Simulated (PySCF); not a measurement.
Unrelated species, one level of theory. Method used: PySCF 2.14.0, density-fitted response routines, TDDFT CAM-B3LYP/def2-SVPD, vertical, gas phase, core orbitals frozen in the response. Geometries: GFN2-xTB; one conformer of each isolated species. Triplets are in the Tamm–Dancoff approximation. 'Strongest' means the level of largest summed f among the lowest 8 singlets; it needn't be the same kind of state in each.

Question: Rank by computed lowest singlet excitation energy, highest first.
A. `C#CC/C=C\F`
B. `[SiH3][C@@H]1CS[Si@H]1[SiH2]Cl`
C. `C=C[Si@@H](Cl)[SiH2]S[SiH3]`
D. `C/C(F)=C/C(F)(F)CF`
E. `C/C(F)=C\CC(F)(F)F`
F. `CS[Si@@H]1C[SiH2][Si@H]1Cl`

Answer: D (7.37 eV), E (7.17 eV), A (6.64 eV), C (5.49 eV), B (4.71 eV), F (4.48 eV).

```
                        SMILES  S1 (eV)  f (strongest)  strongest (eV)  HOMO (eV)  gap (eV)      S1 mainly
            C/C(F)=C/C(F)(F)CF     7.37           0.49            7.46      -9.63     10.26    H→L+1 (87%)
            C/C(F)=C\CC(F)(F)F     7.17           0.43            7.25      -8.95      9.99      H→L (46%)
                    C#CC/C=C\F     6.64           0.35            7.56      -8.95     10.17  H-1→L+5 (30%)
   C=C[Si@@H](Cl)[SiH2]S[SiH3]     5.49           0.04            6.73      -8.62      8.60      H→L (92%)
[SiH3][C@@H]1CS[Si@H]1[SiH2]Cl     4.71           0.06            6.17      -8.07      7.83      H→L (94%)
    CS[Si@@H]1C[SiH2][Si@H]1Cl     4.48           0.11            6.03      -7.95      7.52      H→L (87%)
```

H and L stand for HOMO and LUMO.

Mean S1 by what the SMILES shows (count): a double or triple bond but no aromatic ring 6.67 eV (4); single bonds only 4.59 eV (2).

- `C/C(F)=C/C(F)(F)CF`: Löwdin shares by element: HOMO carbon 73% or more, fluorine 11% or more (atoms not listed hold the other 17%); LUMO carbon 64% or more, fluorine 7% or more (atoms not listed hold the other 29%).
- `C/C(F)=C\CC(F)(F)F`: Löwdin shares by element: HOMO carbon 70% or more, fluorine 12% or more (atoms not listed hold the other 17%); LUMO carbon 52% or more (atoms not listed hold the other 48%).
- `C#CC/C=C\F`: Löwdin shares by element: HOMO carbon 76% or more (atoms not listed hold the other 24%); LUMO carbon 63% or more (atoms not listed hold the other 37%).
- `C=C[Si@@H](Cl)[SiH2]S[SiH3]`: Löwdin shares by element: HOMO sulfur 69%, silicon 18% or more; LUMO silicon 36% or more, sulfur 13%, chlorine 11% (atoms not listed hold the other 40%).
- `[SiH3][C@@H]1CS[Si@H]1[SiH2]Cl`: Löwdin shares by element: HOMO sulfur 66%, carbon 10% or more, silicon 9% or more; LUMO silicon 47% or more, sulfur 14%, chlorine 11% (atoms not listed hold the other 28%).
- `CS[Si@@H]1C[SiH2][Si@H]1Cl`: Löwdin shares by element: HOMO sulfur 54%, silicon 21% or more, carbon 7% or more (atoms not listed hold the other 17%); LUMO silicon 59%, chlorine 11% (atoms not listed hold the other 30%).

Time and hardware: 6 timed runs behind this (TDDFT CAM-B3LYP/def2-SVPD; inputs of 11 to 16 atoms) took 22 s to 2.3 min of wall time each (median 2 min), on one thread of Arm Neoverse N1 or Arm Neoverse V2. The hosts were shared with other jobs.
